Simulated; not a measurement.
Ligand exchange: NaCl + C2H11NSi2 → NaNH2 + C2H9ClSi2

Species: NaCl, singlet; C2H11NSi2 `CC[SiH](N)[SiH3]`, singlet; NaNH2 `[NH2][Na]`, singlet; C2H9ClSi2 `CC[SiH]([SiH3])Cl`, singlet. The partners trade Cl for NH2: Na–Cl and Si–NH2 bonds give way to Na–NH2 and Si–Cl.

Shapes, held fixed at every level: PBE0-D4/def2-TZVP. Flexible molecules stand in one conformer, not always the lowest. Programs: an electronic-structure code. Electronic energies: no zero-point or thermal term.

(1) Estimate ΔE of this reaction.

Answers

(1) The highest level, CCSD(T)/def2-TZVPP, gives ΔE = +165.2 kJ/mol; the levels span +161.4 to +197.0. The column of differences is taken from that level and isn't an error. No measured value is set beside it here. Outer-core shells of Na are correlated in most correlated rows, in sets that cover them unevenly.

```json
{"level": "HF/def2-TZVPP", "kind": "Hartree–Fock", "ΔE (kJ/mol)": "+197.0", "less CCSD(T)/def2-TZVPP": "+31.8"}
{"level": "r2SCAN-D4/def2-TZVPP", "kind": "meta-GGA", "ΔE (kJ/mol)": "+166.3", "less CCSD(T)/def2-TZVPP": "+1.1"}
{"level": "PBE0-D4/def2-TZVPP", "kind": "global hybrid", "ΔE (kJ/mol)": "+165.7", "less CCSD(T)/def2-TZVPP": "+0.5"}
{"level": "wB97M-V/def2-TZVPP", "kind": "range-separated hybrid", "ΔE (kJ/mol)": "+165.2", "less CCSD(T)/def2-TZVPP": "0.0"}
{"level": "MP2/def2-TZVPP", "kind": "perturbation theory", "ΔE (kJ/mol)": "+161.4", "less CCSD(T)/def2-TZVPP": "-3.8"}
{"level": "CCSD/def2-TZVPP", "kind": "coupled cluster or CI", "ΔE (kJ/mol)": "+170.0", "less CCSD(T)/def2-TZVPP": "+4.8"}
{"level": "CCSD(T)/def2-TZVPP", "kind": "coupled cluster or CI", "ΔE (kJ/mol)": "+165.2", "less CCSD(T)/def2-TZVPP": "0.0"}
```

Time and hardware: 19 timed runs behind this (inputs of 2 to 16 atoms) took 0.4 to 86 s of wall time each (median 4.3 s), on 2 threads of AMD EPYC 7R13 (where recorded), plus one NVIDIA H100 GPU for 9 of the runs. Some hosts and some GPUs were shared, so the times are rough. The program was a development build.
